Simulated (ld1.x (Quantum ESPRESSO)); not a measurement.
# Building the RRKJ potential for Th (Z = 90) (Wu–Cohen, scalar-relativistic).

Input for ld1.x (Quantum ESPRESSO) 7.5:

```
&input
   title='Th', zed=90., rel=1, dft='WC', iswitch=3,
   config='[Rn] 5f0 6d2 7s1 7p1',
   nld=4, rlderiv=3.25, eminld=-5.0, emaxld=5.0, deld=0.02
 /
 &inputp
   pseudotype=2, tm=.false., lloc=2,
   nlcc=.true.,
   file_pseudopw='Th.UPF', file_wfcaegen='ae.wfc', file_wfcncgen='nc.wfc', file_beta='beta', file_chi='chi'
 /
4
6S  1  0   2.00   0.00  2.55  2.55  0.0
6P  2  1   6.00   0.00  3.00  3.00  0.0
5F  4  3   0.00   0.00  1.95  1.95  0.0
6D  3  2   2.00   0.00  2.35  2.35  0.0
 &test
   configts(1)='5f0 6s2 6p6 6d2 7s1 7p1'
 /
```

Command:

```bash
ld1.x < Th.in > Th.out
```

Output (shortened: banner, matrices, multipoles, cross overlaps and the repeated all-electron block are left out):

```
Program LD1 v.7.5
     --------------------------- All-electron run ----------------------------

     Th
     scalar relativistic calculation

     atomic number is 90.00
     dft =WC   lsd =0 sic =0 latt =0  beta=0.20 tr2=1.0E-14
     Exchange-correlation= WC
                           (   1   4  11   4   0   0   0)
     mesh =1289 r(mesh) =  99.50325 a.u. xmin = -7.00 dx = 0.01250
     1 Ry =  13.60569312 eV, c = 137.03599908

     n l     nl                  e(Ry)          e(Ha)          e(eV)
     1 0     1S 1( 2.00)     -8089.0139     -4044.5069   -110056.6402
     2 0     2S 1( 2.00)     -1500.0206      -750.0103    -20408.8195
     2 1     2P 1( 6.00)     -1254.7738      -627.3869    -17072.0669
     3 0     3S 1( 2.00)      -376.0156      -188.0078     -5115.9526
     3 1     3P 1( 6.00)      -307.5788      -153.7894     -4184.8226
     4 0     4S 1( 2.00)       -94.6013       -47.3007     -1287.1165
     4 1     4P 1( 6.00)       -72.2363       -36.1181      -982.8243
     3 2     3D 1(10.00)      -246.3333      -123.1667     -3351.5356
     5 0     5S 1( 2.00)       -20.9172       -10.4586      -284.5928
     5 1     5P 1( 6.00)       -14.1009        -7.0504      -191.8520
     4 2     4D 1(10.00)       -49.0916       -24.5458      -667.9250
     6 0     6S 1( 2.00)        -3.4736        -1.7368       -47.2607
     5 2     5D 1(10.00)        -6.7756        -3.3878       -92.1868
     4 3     4F 1(14.00)       -24.3112       -12.1556      -330.7711
     6 1     6P 1( 6.00)        -1.8104        -0.9052       -24.6313
     5 3     5F 1( 0.00)        -0.3750        -0.1875        -5.1024
     6 2     6D 1( 2.00)        -0.3031        -0.1515        -4.1238
     7 0     7S 1( 1.00)        -0.3864        -0.1932        -5.2578
     7 1     7P 1( 1.00)        -0.1359        -0.0679        -1.8490

     final scf error:  8.7E-15 reached in  28 iterations

     Etot =  -52891.819524 Ry,  -26445.909762 Ha, -719629.865165 eV

     Ekin =   61725.215569 Ry,   30862.607784 Ha,  839814.340982 eV
     Encl = -133453.375717 Ry,  -66726.687859 Ha,-1815725.676236 eV
     Eh   =   19739.949117 Ry,    9869.974558 Ha,  268575.689943 eV
     Exc  =    -903.608493 Ry,    -451.804246 Ha,  -12294.219853 eV

     normalization and overlap integrals

     s(1S/1S) =  1.000000  <r> =   0.0141  <r2> =    0.0003  r(max) =   0.0084
     s(2S/2S) =  1.000000  <r> =   0.0592  <r2> =    0.0042  r(max) =   0.0498
     s(2P/2P) =  1.000000  <r> =   0.0549  <r2> =    0.0037  r(max) =   0.0423
     s(3S/3S) =  1.000000  <r> =   0.1527  <r2> =    0.0267  r(max) =   0.1405
     s(3P/3P) =  1.000000  <r> =   0.1565  <r2> =    0.0284  r(max) =   0.1441
     s(4S/4S) =  1.000000  <r> =   0.3317  <r2> =    0.1241  r(max) =   0.3167
     s(4P/4P) =  1.000000  <r> =   0.3565  <r2> =    0.1443  r(max) =   0.3371
     s(3D/3D) =  1.000000  <r> =   0.1422  <r2> =    0.0236  r(max) =   0.1165
     s(5S/5S) =  1.000000  <r> =   0.6970  <r2> =    0.5428  r(max) =   0.6621
     s(5P/5P) =  1.000000  <r> =   0.7848  <r2> =    0.6909  r(max) =   0.7318
     s(4D/4D) =  1.000000  <r> =   0.3707  <r2> =    0.1582  r(max) =   0.3371
     s(6S/6S) =  1.000000  <r> =   1.5326  <r2> =    2.6209  r(max) =   1.4017
     s(5D/5D) =  1.000000  <r> =   0.9289  <r2> =    0.9797  r(max) =   0.8292
     s(4F/4F) =  1.000000  <r> =   0.3702  <r2> =    0.1610  r(max) =   0.2975
     s(6P/6P) =  1.000000  <r> =   1.8726  <r2> =    3.9393  r(max) =   1.6698
     s(5F/5F) =  1.000000  <r> =   1.5856  <r2> =    3.1324  r(max) =   1.1476
     s(6D/6D) =  1.000000  <r> =   3.0501  <r2> =   10.9032  r(max) =   2.3993
     s(7S/7S) =  1.000000  <r> =   3.9716  <r2> =   17.7395  r(max) =   3.4476
     s(7P/7P) =  1.000000  <r> =   5.6121  <r2> =   35.8493  r(max) =   4.7716

     ------------------------ End of All-electron run ------------------------

     --------------------- Generating NC pseudopotential ---------------------

      Generating local pot.: lloc=2, matching radius rcloc =   2.3500

      Computing core charge for nlcc:

       r > 1.25 : true rho core
       r < 1.25 : rho core = a sin(br)/r    a=  14.87  b=   2.15

      Integrated core pseudo-charge :  12.95

      Wfc   6S  rcut= 2.522  Estimated cut-off energy=       21.50 Ry
      This function has    0 nodes for 0 < r <    2.522

      Wfc   6P  rcut= 3.005  Estimated cut-off energy=       20.59 Ry
      This function has    0 nodes for 0 < r <    3.005

      Wfc   5F  rcut= 1.964  Estimated cut-off energy=       76.87 Ry
      This function has    0 nodes for 0 < r <    1.964

     ------------------- End of pseudopotential generation -------------------

     Computing logarithmic derivative in   3.25913
     Message from routine compute phi:
     negative determinant

      ld=  -0.109880 f2ae -0.175128 faenor  0.476398
     Computing logarithmic derivative in   3.25913
     Computing the partial wave expansion
     R is outside the sphere for l=    0 j= 0.00
     R is outside the sphere for l=    1 j= 0.00
       no projector for channel:   2
     R is outside the sphere for l=    3 j= 0.00

     ---------------------- Testing the pseudopotential ----------------------

     Th
     scalar relativistic calculation

     atomic number is 90.00   valence charge is 12.00
     dft =WC   lsd =0 sic =0 latt =0  beta=0.20 tr2=1.0E-14
     mesh =1289 r(mesh) =  99.50325 xmin = -7.00 dx = 0.01250

     n l     nl             e AE (Ry)        e PS (Ry)    De AE-PS (Ry)
     4 3     5F   1( 0.00)       -0.37502       -0.37502        0.00000
     1 0     6S   1( 2.00)       -3.47360       -3.47360       -0.00000
     2 1     6P   1( 6.00)       -1.81037       -1.81037       -0.00000
     3 2     6D   1( 2.00)       -0.30309       -0.30309       -0.00000
     2 0     7S   1( 1.00)       -0.38644       -0.44185        0.05541  !
     3 1     7P   1( 1.00)       -0.13590       -0.14089        0.00499

     eps = 6.1E-15  iter = 17

     Etot =  -52891.819524 Ry,  -26445.909762 Ha, -719629.865165 eV
     Etotps =   -92.046392 Ry,     -46.023196 Ha,   -1252.354956 eV

     Ekin =      15.611623 Ry,       7.805811 Ha,     212.406950 eV
     Encl =    -127.627741 Ry,     -63.813871 Ha,   -1736.463884 eV
     Ehrt =      56.325518 Ry,      28.162759 Ha,     766.347717 eV
     Ecxc =     -30.367732 Ry,     -15.183866 Ha,    -413.174044 eV
     (Ecc =     -18.479447 Ry,      -9.239724 Ha,    -251.425686 eV)
     Epseu=      -5.988059 Ry,      -2.994030 Ha,     -81.471696 eV

     ---------------------- End of pseudopotential test ----------------------
```

The potential misses its own reference levels by up to 0.8 eV. ld1.x takes every shell without a wave as core, so the model core holds the 7p, 7s electrons as well and exchange and correlation see them twice. This cancels in the reference configuration, but the file is broken for other ones, and its errors say nothing about a proper core correction.

Generation and configuration tests took about 5.7 s on one core of a shared server CPU.
